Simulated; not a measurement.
The numbers below are computed, except where a source is named.
Po, configuration [Hg] 6p4 (the NIST ground configuration). Code: a radial shooting solver on a logarithmic mesh with Libxc functionals. Model: scalar-relativistic Kohn-Sham, PBE, spin-polarised, spherical densities, finite nucleus; open shells are filled with parallel spins first (spin-orbit coupling, left out, can overturn this in heavy ions); Fermi nuclear charge, rms radius 5.5628 fm.

Normalised radial functions P(r) = r R(r), r in bohr:

r	6p up	6p down
0.0005966	0.0004	0.0004
0.0006946	0.0005	0.0005
0.0008086	0.0007	0.0007
0.0009489	0.0009	0.0009
0.001105	0.0012	0.0011
0.001286	0.0015	0.0015
0.001497	0.0019	0.0019
0.001757	0.0024	0.0024
0.002045	0.0031	0.0031
0.002381	0.0040	0.0040
0.002772	0.0051	0.0051
0.003227	0.0065	0.0065
0.003787	0.0084	0.0084
0.004409	0.0107	0.0106
0.005132	0.0135	0.0134
0.005975	0.0170	0.0169
0.007011	0.0216	0.0215
0.008162	0.0269	0.0268
0.009502	0.0333	0.0331
0.01106	0.0408	0.0405
0.01288	0.0494	0.0491
0.01511	0.0595	0.0591
0.01759	0.0698	0.0694
0.02048	0.0801	0.0796
0.02384	0.0894	0.0889
0.02798	0.0968	0.0963
0.03257	0.0997	0.0991
0.03792	0.0963	0.0957
0.04415	0.0845	0.0840
0.05139	0.0628	0.0624
0.06031	0.0285	0.0283
0.07021	-0.0133	-0.0132
0.08174	-0.0595	-0.0591
0.09516	-0.1025	-0.1019
0.1117	-0.1330	-0.1323
0.13	-0.1369	-0.1361
0.1513	-0.1082	-0.1075
0.1762	-0.0464	-0.0461
0.2051	0.0383	0.0381
0.2407	0.1291	0.1284
0.2802	0.1880	0.1869
0.3262	0.1946	0.1934
0.3798	0.1368	0.1358
0.4457	0.0162	0.0158
0.5188	-0.1242	-0.1238
0.604	-0.2466	-0.2454
0.7031	-0.3098	-0.3078
0.8186	-0.2872	-0.2846
0.9606	-0.1679	-0.1652
1.118	0.0130	0.0155
1.302	0.2213	0.2228
1.516	0.4169	0.4162
1.779	0.5740	0.5692
2.07	0.6577	0.6482
2.41	0.6723	0.6600
2.806	0.6250	0.6144
3.267	0.5324	0.5284
3.834	0.4103	0.4158
4.463	0.2937	0.3068
5.195	0.1932	0.2097
6.048	0.1159	0.1317
7.098	0.0602	0.0726
8.263	0.0283	0.0368
9.619	0.0115	0.0164

6p up: eigenvalue -6.109 eV, 4 radial nodes at r = 0.0671, 0.192, 0.454, 1.11 bohr, <r> = 2.80 bohr, 90 % of the charge inside 4.20 bohr. 6p down: eigenvalue -4.921 eV, 4 radial nodes at r = 0.0671, 0.192, 0.454, 1.11 bohr, <r> = 2.86 bohr, 90 % of the charge inside 4.34 bohr.

Timing: the calculation behind this took 0.32 s of wall time on one thread (processor not recorded).
